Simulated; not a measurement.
# F2H3InSi: structure from calculated spectroscopic constants

These gas-phase data were calculated for one isomer of F2H3InSi at PBE0-D3(BJ)/def2-SVP (harmonic, unscaled wavenumbers; equilibrium rotational constants with average atomic masses):

```
rotational constants            : 6.247, 1.285, 1.144 GHz
all wavenumbers above 1500 cm⁻¹ : 2239, 1798, 1790
dipole moment                   : 1.96 D (PBE0/def2-TZVPD)
```

Candidates:

(1) `F[SiH](F)[InH2]`, a singlet
(2) `F[SiH2][InH][F]`, a singlet

Question: Assign the data to one candidate and say why.

Answer: Candidate (1). 1 mode lies between 2000 and 2380 cm⁻¹, one for each Si–H bond, while (2) has 2.

The same quantities for all candidates:

```tsv
	rotational constants (GHz)	wavenumbers above 1500 cm⁻¹	dipole (D)	E above the lowest, PBE0-D3(BJ)/def2-SVP (kcal/mol)
(1)	6.247, 1.285, 1.144	2239, 1798, 1790	1.96	0.0
(2)	7.666, 1.369, 1.178	2246, 2233, 1813	1.88	13.4
```

Harmonic stretches to hydrogen usually lie a few per cent above observed fundamentals. Each candidate is one conformer. Atoms past krypton carry core potentials. Programs: an electronic-structure code.

Cost: 6 timed runs behind this (inputs of 7 atoms) needed 27 s to 4.4 min of wall time each (median 3.1 min), on one thread of AMD EPYC (Zen 3). Launch command: `dft run input.yaml --threads 1 --pin off --max-ram 2610MiB --events-out events.jsonl --progress --plain --runs-dir runs`. The hosts were shared, so the times are rough. The program was a development build.
